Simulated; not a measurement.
The numbers below are computed, except where a source is named.
Species: Bh I. Configuration: [Rn] 5f14 6d5 7s1 7d1 (not the ground configuration). Level of theory: scalar-relativistic Kohn-Sham, exchange-only PBE, spin-unpolarised, spherical densities, finite nucleus; Fermi nuclear charge, rms radius 5.97 fm (estimated from 0.836 A^(1/3) + 0.57 fm) (a radial shooting solver on a logarithmic mesh with Libxc functionals).

Radial electron density D(r) = 4 pi r^2 rho(r):

```
   r/bohr * D(r) (the largest magnitude, 220, reaches the edge; | marks zero)
 0.002839 |                               *
  0.00407 |                                     *
 0.005833 |                                        *
 0.008361 |                                      *
  0.01198 |                                  *
  0.01718 |                                     *
  0.02462 |                                                *
  0.03529 |                                                      *
  0.05058 |                                             *
   0.0725 |                                              *
   0.1039 |                                                     *
   0.1489 |                                     *
   0.2135 |                                        *
    0.306 |                             *
   0.4386 |               *
   0.6286 |              *
    0.901 |       *
    1.291 |   *
    1.851 | *
    2.653 |*
    3.803 *
    5.451 *
    7.813 *
     11.2 *
    16.05 *
    23.01 *
    32.98 *
```

D(r) has 6 maxima, at r = 0.00602, 0.0336, 0.0967, 0.229, 0.527, 9.17 bohr, and minima at 0.0133, 0.0594, 0.165, 0.446, 6.55 bohr, inside which lie 1.78, 10.57, 30.20, 62.92, 106.12 electrons.

Timing: the run behind this took 0.23 s (wall time) on one thread of Intel Xeon Platinum 8375C. The host was shared with other jobs, which can slow a run.
